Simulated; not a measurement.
Input:

```yaml
crystal:
  periodic: [false, false, false]
  atoms:
    - { symbol: Ge, position_ang: [0.0, 0.0, 0.0] }
    - { symbol: F, position_ang: [0.0, 0.0, 2.03] }
    - { symbol: H, position_ang: [1.4616, 0.0, -0.5162] }
    - { symbol: C, position_ang: [-0.9232, 1.5994, -0.6527] }
    - { symbol: H, position_ang: [-1.9758, 1.3458, -0.8971] }
    - { symbol: H, position_ang: [-0.9048, 2.384, 0.1322] }
    - { symbol: H, position_ang: [-0.4128, 1.976, -1.5636] }
    - { symbol: H, position_ang: [-0.73, -1.2648, -0.5162] }
    - { symbol: H, position_ang: [0.9656, -1.4663, 0.5833] }
    - { symbol: H, position_ang: [0.7237, -1.0989, 1.5287] }
basis:
  gaussian: { orbitals: def2-SVP }
hamiltonian:
  xc: b3lyp
  dispersion: d4
relax:
  f_tol: 0.15
  max_steps: 25
  restrain:
    - { distance: [0, 8], at: 2.75, k: 30.0 }
    - { distance: [9, 1], at: 2.12, k: 30.0 }
    - { distance: [0, 1], at: 1.68, k: 30.0 }
    - { distance: [9, 8], at: 0.66, k: 30.0 }
output:
  orbitals: {}
```

Command:

```bash
$ dft run input.yaml --threads 2 --pin off --max-ram 3072MiB --backend cpu --events-out ev --progress --plain --runs-dir out
```

Hardware: 2 threads of Arm Neoverse N1, on a shared host.

**Question.** Roughly how long does this run take, and how much memory?

**Answer.** 29 s, with a peak of 0.2 GiB, for 7 ionic steps.
